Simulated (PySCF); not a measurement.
Inner-shell spinors of the heavy atoms in SMILES [CH3][In]([CH3])([CH3])<-[SH2], C3H11InS

Geometry:
```tsv
atom	x (Å)	y (Å)	z (Å)
In1	0.059	0.110	-0.432
S2	0.080	0.110	2.502
H3	-1.227	-0.217	2.596
H4	0.472	-1.179	2.610
C5	2.228	0.080	-0.637
H6	2.510	0.220	-1.693
H7	2.650	-0.879	-0.301
H8	2.694	0.893	-0.059
C9	-1.040	1.986	-0.594
H10	-1.060	2.322	-1.643
H11	-0.555	2.777	-0.001
H12	-2.082	1.877	-0.256
C13	-1.042	-1.777	-0.490
H14	-2.016	-1.691	0.016
H15	-0.469	-2.590	-0.017
H16	-1.237	-2.075	-1.533
```

Level of theory for the core levels: PBE0/pcSseg-1 (x2c-TZVPall-2c with s functions decontracted on In, pcSseg-1 with s functions decontracted on S), isolated molecule, Gaussian nuclear model, structure from PBE0-D3(BJ)/def2-SVP (PySCF 2.14.0).

Spinor energies are not binding energies: they lack relaxation and carry the functional's self-interaction error, while the splittings of deep shells compare well with spectra.

Q: List the spinor energies −ε of In1 between 25 eV and 9 keV with their spin–orbit splittings (2c X2C, spin–orbit coupling included (SNSO)).

A: 
| shell | −ε (eV) | splitting (eV) |
| --- | --- | --- |
| 2s | 4183.7 |  |
| 2p1/2 | 3898.3 | 210.46 |
| 2p3/2 | 3687.9 |  |
| 3s | 803.0 |  |
| 3p1/2 | 687.7 | 38.44 |
| 3p3/2 | 649.2 |  |
| 3d3/2 | 445.7 | 7.72 |
| 3d5/2 | 438.0 |  |
| 4s | 124.90 |  |
| 4p1/2 | 86.73 | 6.75 |
| 4p3/2 | 79.99 |  |

Time and hardware: the PySCF run behind this (16 atoms in its input) needed 2.9 min on one thread of Intel Xeon Platinum 8488C, with a peak memory of 1.6 GiB. The host was shared, so the time is rough.
